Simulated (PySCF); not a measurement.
How exact exchange moves a shielding

Molecule: `InChI=1S/CH6Cl2GeSi/c2-1-5(3)4/h5H,1H2,4H3/t5-/m1/s1`.

Cartesian coordinates in Å; atom numbers follow the order of the lines, from 1:
```xyz
11

Cl   -1.140   -2.131    0.659
C    -1.608   -0.620   -0.187
Si   -0.391    0.707    0.385
Cl   -0.805    2.443   -0.689
Ge    1.837    0.042   -0.108
H    -2.649   -0.384    0.074
H    -1.547   -0.796   -1.270
H    -0.625    0.990    1.829
H     2.329   -1.054    0.849
H     2.766    1.264   -0.003
H     1.870   -0.487   -1.554
```

GIAO shieldings (ppm, equivalent atoms averaged) in PySCF 2.14 on the PBE0-D3(BJ)/def2-SVP geometry, basis pcSseg-1, gas phase, non-relativistic:

```tsv
functional	exact exchange (%)	σ(Cl1)	σ(Cl4)	σ(Si3)	σ(Ge5)
BLYP	0	886.2	919.9	319.5	1583.7
BP86	0	898.0	927.4	330.5	1604.6
PBE	0	897.3	928.3	332.2	1611.3
B3LYP	20	914.5	944.7	333.5	1625.3
mPW1PW91	25	928.7	958.1	347.5	1650.9
BHandHLYP	50	950.7	974.7	354.6	1685.5
HF	100	1002.3	1016.0	393.1	1779.9
```

Task: Fit each shielding as a line in the percentage of exact exchange.

Result: σ(Cl1) = 895.0 + 1.09 x (rms 4.5 ppm); σ(Cl4) = 927.3 + 0.91 x (rms 4.3 ppm); σ(Si3) = 326.4 + 0.65 x (rms 5.0 ppm); σ(Ge5) = 1598.7 + 1.80 x (rms 9.0 ppm). The functionals also differ in their semilocal parts, which the line can't hold; Hartree–Fock has no correlation at all.

Task: What does the line predict for PBE0 (25 %), and what does the run give?

Result: σ(Cl1): 922.2 predicted, 930.6 computed; σ(Cl4): 950.0 predicted, 958.5 computed; σ(Si3): 342.6 predicted, 349.1 computed; σ(Ge5): 1643.7 predicted, 1660.4 computed ppm.

Time and hardware: 8 timed runs behind this (inputs of 11 atoms) took 9.5 to 19 s of wall time each (median 16 s), on one thread of Arm Neoverse V2. For example: HF/pcSseg-1 NMR shielding, 9.5 s; PBE0/pcSseg-1 NMR shielding, 16 s; mPW1PW91/pcSseg-1 NMR shielding, 16 s; BHandHLYP/pcSseg-1 NMR shielding, 16 s; BLYP/pcSseg-1 NMR shielding, 19 s; BP86/pcSseg-1 NMR shielding, 19 s. The times give a sense of scale, and aren't a controlled comparison. The hosts were shared with other jobs, which can slow a run.
